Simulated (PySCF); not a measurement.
Magnetic susceptibility: GaH2(iPr), C3H9Ga

Geometry:
```tsv
atom	x (Å)	y (Å)	z (Å)
Ga1	1.307	1.376	-0.047
H2	2.881	1.621	0.015
H3	0.473	2.730	-0.131
C4	0.300	-0.419	-0.036
C5	-0.676	-0.420	-1.219
C6	-0.478	-0.569	1.278
H7	0.986	-1.272	-0.136
H8	-0.134	-0.442	-2.168
H9	-1.292	0.484	-1.198
H10	-1.342	-1.284	-1.180
H11	-1.103	-1.463	1.261
H12	0.206	-0.640	2.127
H13	-1.128	0.297	1.433
```

Computed, not measured: GIAO BP86/def2-SVP magnetisability, rotational g tensor and spin-rotation constants, non-relativistic, gas phase in PySCF 2.14.0. Geometry: GFN2-xTB.

The calculation is non-relativistic, which matters for the atoms heavier than Zn.

(1) How diamagnetic is it, and how anisotropic?

(2) Split it along the inertial axes a, b, c into diamagnetic and paramagnetic parts about the centre of mass, with the quadrupole moment.

(3) And the rotational g tensor?

Results:

(1) Isotropic -964 × 10⁻³⁰ J/T², or -58.0 × 10⁻⁶ cm³/mol; principal values -1122, -903, -867 × 10⁻³⁰ J/T², anisotropy 239 × 10⁻³⁰ J/T² (root of half the summed squared differences of the principal values). The susceptibility is in cgs units.

(2) 
```tsv
axis	χ (10⁻⁶ cm³/mol)	diamagnetic (10⁻⁶ cm³/mol)	paramagnetic (10⁻⁶ cm³/mol)	summed x² of all electrons (Å²)	quadrupole Θ (D Å)
a	-53.3	-259.7	206.4	110.0	-2.65
b	-67.2	-546.4	479.3	42.4	+4.47
c	-53.6	-646.6	593.0	18.8	-1.82
```
Anisotropies 2χaa − χbb − χcc = +14.2 and 2χbb − χaa − χcc = -27.4 × 10⁻⁶ cm³/mol. Θ is traceless in Buckingham's convention.

(3) 
```
axis  rotational constant (GHz)        g  nuclear part  electronic part
   a                     7.6939  -0.0542        0.6917          -0.7459
   b                     2.6778  -0.0067        0.5962          -0.6029
   c                     2.1910  -0.0156        0.5948          -0.6104
```
Asymmetric top; isotopes 12C, 69Ga, 1H; no vibrational averaging.

Run time: the PySCF run behind this (13 atoms in its input) took 16 s (wall time) on one thread of Arm Neoverse V1, with a peak memory of 0.51 GiB. The host was shared with other jobs, which can slow a run.
